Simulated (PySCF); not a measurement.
**Shieldings and the share of exact exchange**

Molecule: `CC(C)(C)[O][GaH2]`, C₄H₁₁GaO.

Molfile (atoms numbered from 1):
```
C4H11GaO
     RDKit          3D

 17 16  0  0  0  0  0  0  0  0999 V2000
   -1.0146    0.3879   -1.1696 C   0  0  0  0  0  0  0  0  0  0  0  0
   -0.3166    0.0659    0.1506 C   0  0  0  0  0  0  0  0  0  0  0  0
   -1.2655    0.3087    1.3232 C   0  0  0  0  0  0  0  0  0  0  0  0
    0.1584   -1.3841    0.1535 C   0  0  0  0  0  0  0  0  0  0  0  0
    0.7534    0.9794    0.2861 O   0  0  0  0  0  0  0  0  0  0  0  0
    2.5153    0.8025    0.4874 Ga  0  0  0  0  0  3  0  0  0  0  0  0
   -1.9014   -0.2462   -1.3224 H   0  0  0  0  0  0  0  0  0  0  0  0
   -0.3244    0.2299   -2.0124 H   0  0  0  0  0  0  0  0  0  0  0  0
   -1.3286    1.4418   -1.1789 H   0  0  0  0  0  0  0  0  0  0  0  0
   -2.1599   -0.3296    1.2569 H   0  0  0  0  0  0  0  0  0  0  0  0
   -0.7556    0.0948    2.2752 H   0  0  0  0  0  0  0  0  0  0  0  0
   -1.5833    1.3614    1.3358 H   0  0  0  0  0  0  0  0  0  0  0  0
   -0.6925   -2.0737    0.0474 H   0  0  0  0  0  0  0  0  0  0  0  0
    0.8535   -1.5753   -0.6795 H   0  0  0  0  0  0  0  0  0  0  0  0
    0.6762   -1.6298    1.0942 H   0  0  0  0  0  0  0  0  0  0  0  0
    3.2093    2.1952    0.5842 H   0  0  0  0  0  0  0  0  0  0  0  0
    3.1677   -0.6178    0.5511 H   0  0  0  0  0  0  0  0  0  0  0  0
  1  2  1  0
  2  3  1  0
  2  4  1  0
  2  5  1  0
  5  6  1  0
  1  7  1  0
  1  8  1  0
  1  9  1  0
  3 10  1  0
  3 11  1  0
  3 12  1  0
  4 13  1  0
  4 14  1  0
  4 15  1  0
  6 16  1  0
  6 17  1  0
M  END
```

GIAO shieldings (ppm, equivalent atoms averaged) in PySCF on the PBE0-D3(BJ)/def2-SVP geometry, basis pcSseg-1, gas phase, non-relativistic:

```csv
functional,exact exchange (%),σ(C2),σ(O5),σ(Ga6)
BLYP,0,96.0,57.2,1278.5
BP86,0,101.3,67.1,1275.4
PBE,0,102.2,67.3,1285.2
B3LYP,20,103.5,92.9,1331.5
mPW1PW91,25,110.1,113.5,1352.2
BHandHLYP,50,113.3,138.8,1418.2
HF,100,128.8,203.2,1568.0
```

Problem. Fit each shielding as a line in the percentage of exact exchange.

Solution. σ(C2) = 99.9 + 0.29 x (rms 2.3 ppm); σ(O5) = 66.7 + 1.40 x (rms 6.0 ppm); σ(Ga6) = 1278.4 + 2.87 x (rms 3.7 ppm). The functionals also differ in their semilocal parts, which the line can't hold; Hartree–Fock has no correlation at all.

Problem. What does the line predict for PBE0 (25 %), and what does the run give?

Solution. σ(C2): 107.2 predicted, 110.9 computed; σ(O5): 101.7 predicted, 111.0 computed; σ(Ga6): 1350.2 predicted, 1355.6 computed ppm.

Time and hardware: 8 timed runs behind this (inputs of 17 atoms) took 12 to 38 s of wall time each (median 26 s), on one thread (processor not recorded). For example: HF/pcSseg-1 NMR shielding, 12 s; B3LYP/pcSseg-1 NMR shielding, 24 s; PBE0/pcSseg-1 NMR shielding, 26 s; BHandHLYP/pcSseg-1 NMR shielding, 26 s; BP86/pcSseg-1 NMR shielding, 38 s; BLYP/pcSseg-1 NMR shielding, 38 s. The times give a sense of scale, and aren't a controlled comparison.
